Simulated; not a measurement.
Species: U+. Configuration: [Rn] 5f4 7s1 (not the ground configuration).

All-electron calculation, non-relativistic Kohn-Sham, BLYP, spin-polarised, spherical densities, point nucleus; open shells are filled with parallel spins first (spin-orbit coupling, left out, can overturn this in heavy ions); relativity is left out, which matters for an element this heavy. Program: a radial shooting solver on a logarithmic mesh with Libxc functionals.

Energy parts (hartree):
part                       energy
total                 -25669.4315
kinetic                25665.1018
electron-nucleus      -60888.8942
Hartree                 9990.6712
exchange-correlation    -436.3103

Orbitals (lengths in bohr, moments of r in powers of bohr; r(max) is where P^2 peaks):
orbital  occ.  eigenvalue (hartree)   r(max)      <r^2>       <r^4>
1s up       1             -3691.841  0.01091  0.0003609   3.278e-07
1s down     1             -3691.841  0.01091  0.0003609   3.278e-07
2s up       1             -640.1115  0.05905   0.005542  0.00005131
2s down     1             -640.1104  0.05905   0.005542  0.00005130
2p up       3             -619.3042  0.04570   0.004069  0.00003180
2p down     3             -619.3035  0.04570   0.004069  0.00003180
3s up       1             -161.1752   0.1596    0.03341    0.001652
3s down     1             -161.1574   0.1596    0.03341    0.001652
3p up       3             -150.9972   0.1495    0.03048    0.001433
3p down     3             -150.9808   0.1495    0.03047    0.001433
3d up       5             -131.9744   0.1166    0.02306   0.0009150
3d down     5             -131.9625   0.1166    0.02306   0.0009149
4s up       1             -40.55211   0.3483     0.1504     0.03207
4s down     1             -40.54514   0.3483     0.1504     0.03205
4p up       3             -35.85962   0.3449     0.1510     0.03302
4p down     3             -35.85218   0.3449     0.1510     0.03300
4d up       5             -27.11148   0.3324     0.1501     0.03444
4d down     5             -27.10250   0.3324     0.1500     0.03441
4f up       7             -14.99957   0.2824     0.1420     0.03563
4f down     7             -14.98535   0.2824     0.1419     0.03554
5s up       1              -8.85324   0.7182     0.6413      0.5756
5s down     1              -8.78664   0.7173     0.6388      0.5714
5p up       3              -7.04787   0.7409     0.7020      0.7029
5p down     3              -6.97680   0.7397     0.6991      0.6974
5d up       5              -3.90443   0.7987     0.8868       1.186
5d down     5              -3.82448   0.7968     0.8833       1.180
6s up       1              -1.44103    1.551      3.257       15.34
6s down     1              -1.37763    1.561      3.328       16.08
6p up       3              -0.94929    1.708      4.208       26.66
6p down     3              -0.89731    1.725      4.334       28.38
5f up       4              -0.44693    1.012      2.276       11.44
5f down     0              -0.36776    1.011      2.442       13.97
7s up       1              -0.28097    3.930      21.42       664.5

The highest occupied level is 7s up at -7.646 eV. The configuration is held as typed, so some empty levels lie below it. Spin moment in Bohr magnetons: 5. The electron density at the nucleus is 5.621e+05 e/bohr^3. The spin density at the nucleus is 9.611 e/bohr^3 (1s 0.023, 2s -0.161, 3s -0.485, 4s 0.206, 5s -2.654, 6s 2.726, 7s 9.956). Virial ratio -V/T = 2.00017. Summed over all electrons, <r^2> = 82.28 bohr^2, which gives a Langevin (diamagnetic) susceptibility term of -65.2 x 10^-6 cm^3/mol.

Cost: the run behind this took 0.35 s (wall time) on one thread (processor not recorded).
